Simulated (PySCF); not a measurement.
fluoronium with 1 HF (F2H3), SMILES F.[FH2+] (of its parts, which are bonded in the computed structure), charge +1, multiplicity 1. Atoms are numbered in the order given.

```xyz
5

F      0.1098    -1.1471     0.0000
H     -0.6766    -1.6747     0.0000
H      0.0000     0.0000     0.0000
F     -0.1098     1.1471     0.0000
H      0.6766     1.6747     0.0000
```
Charge +1, spin multiplicity 1.

Coordinates come from a ωB97X-D3(BJ)/def2-TZVP optimisation.

Two levels are set side by side: PBE/pcSseg-2 (PySCF) and PBE0/pcSseg-2 (PySCF). GIAO shifts against CFCl3 (¹⁹F), TMS (¹H) at the same level; non-relativistic, no solvent, atoms listed together averaged. Differences are taken from unrounded values.

```tsv
quantity	PBE0	PBE	PBE minus PBE0
δ(¹⁹F) of F1, F4 (ppm)	-203.2	-230.8	-27.6
δ(¹H) of H2, H5 (ppm)	8.74	8.22	-0.52
δ(¹H) of H3 (ppm)	19.82	18.93	-0.90
```

Rough cost on one machine, each run with all the roots and properties that it gave: PBE0 against PBE within a factor of 2.
